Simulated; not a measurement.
Species: Ru IV. Configuration: [Kr] 4d5 (the NIST ground configuration). Method: non-relativistic Kohn-Sham, PBE, spin-polarised, spherical densities, point nucleus; open shells are filled with parallel spins first (spin-orbit coupling, left out, can overturn this in heavy ions); relativity is left out, which matters for an element this heavy; computed with a radial shooting solver on a logarithmic mesh with Libxc functionals.

Radial electron density D(r) = 4 pi r^2 rho(r):

```
   r/bohr * D(r) (the largest magnitude, 68.8, reaches the edge; | marks zero)
 0.002218 | *
 0.002541 |  *
 0.002888 |   *
 0.003309 |    *
 0.003791 |     *
 0.004309 |       *
 0.004936 |        *
  0.00561 |          *
 0.006428 |             *
 0.007364 |                *
  0.00837 |                   *
 0.009589 |                       *
  0.01099 |                           *
  0.01249 |                              *
  0.01431 |                                  *
  0.01626 |                                     *
  0.01863 |                                        *
  0.02134 |                                          *
  0.02426 |                                           *
  0.02779 |                                          *
  0.03158 |                                         *
  0.03618 |                                       *
  0.04146 |                                      *
  0.04712 |                                     *
  0.05398 |                                     *
  0.06185 |                                       *
  0.07029 |                                           *
  0.08053 |                                                *
  0.09153 |                                                    *
   0.1049 |                                                      *
   0.1201 |                                                     *
   0.1365 |                                                 *
   0.1564 |                                           *
   0.1792 |                                      *
   0.2037 |                                   *
   0.2334 |                                    *
   0.2652 |                                       *
   0.3039 |                                          *
   0.3482 |                                         *
   0.3957 |                                     *
   0.4533 |                             *
   0.5152 |                     *
   0.5903 |              *
   0.6763 |          *
   0.7686 |          *
   0.8806 |          *
    1.009 |          *
    1.147 |         *
    1.314 |       *
    1.493 |     *
    1.711 |   *
     1.96 | *
    2.228 |*
    2.552 *
    2.924 *
    3.323 *
    3.807 *
    4.327 *
    4.957 *
```

D(r) has 4 maxima, at r = 0.0250, 0.107, 0.321, 0.954 bohr, and minima at 0.0486, 0.210, 0.756 bohr, inside which lie 2.04, 11.21, 29.12 electrons.

Cost: the run behind this took 0.21 s of wall time on one thread (processor not recorded).
